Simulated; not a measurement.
One change: `OC#C[SeH]` becomes `CSC#C[SeH]`.

PBE0-D4/def2-TZVP geometries, multiplicity 1. Each molecule was computed in one conformer, which needn't be the lowest.

Scalar relativity is left out up to krypton.

```csv
property,`OC#C[SeH]`
LUMO energy (B3LYP/def2-TZVPP) / eV,-0.29
LUMO energy (ωB97M-V/def2-TZVPP) / eV,1.80
HOMO energy (PBE0/def2-TZVPP) / eV,-6.43
HOMO–LUMO gap (B3LYP/def2-TZVPP) / eV,5.92
size of the dipole moment (ωB97M-V/def2-TZVPP) / D,1.90
HOMO energy (PBE/def2-TZVPP) / eV,-5.29
```

Give the same properties after the change, and the shifts. (Best estimate.)

The program gave:
```csv
property,`CSC#C[SeH]`,shift
LUMO energy (B3LYP/def2-TZVPP) / eV,-0.54,-0.25
LUMO energy (ωB97M-V/def2-TZVPP) / eV,1.65,-0.15
HOMO energy (PBE0/def2-TZVPP) / eV,-6.54,-0.11
HOMO–LUMO gap (B3LYP/def2-TZVPP) / eV,5.77,-0.15
size of the dipole moment (ωB97M-V/def2-TZVPP) / D,1.60,-0.30
HOMO energy (PBE/def2-TZVPP) / eV,-5.43,-0.14
```

With PBE0 the HOMO falls by 0.11 eV and the LUMO falls by 0.30 eV, so the gap narrows by about 0.19 eV. PBE moves the HOMO by -0.14 eV and ωB97M-V by -0.06 eV. The zero-point energy changes by 65.3 kJ/mol with +9 modes. Dipoles are sizes alone; their direction can turn.

B3LYP here is the variant with VWN-RPA as its local correlation; programs differ in this.

Spin–orbit coupling is left out; it splits and shifts lone-pair levels of the heavy atoms by tenths of an eV.

Positive LUMOs are unbound, so they and the gaps depend on the basis.

Wall times of runs on species here (6 to 9 atoms): PBE0-D4/def2-TZVPP single point (2 runs), 2.2 to 3.3 s each; B97M-V/def2-TZVPP single point (2 runs), 5.5 to 9.5 s each; wB97M-V/def2-TZVPP single point (2 runs), 7 to 12 s each; PBE0-D4/def2-TZVP relaxation (2 runs), 21 to 37 s each; PBE0-D4/def2-TZVP vibrational analysis (2 runs), 66 s to 2.4 min each. They ran on 2 to 4 threads of AMD EPYC 7B13 (where recorded). Some hosts were shared, so the times are rough. The program was a development build.
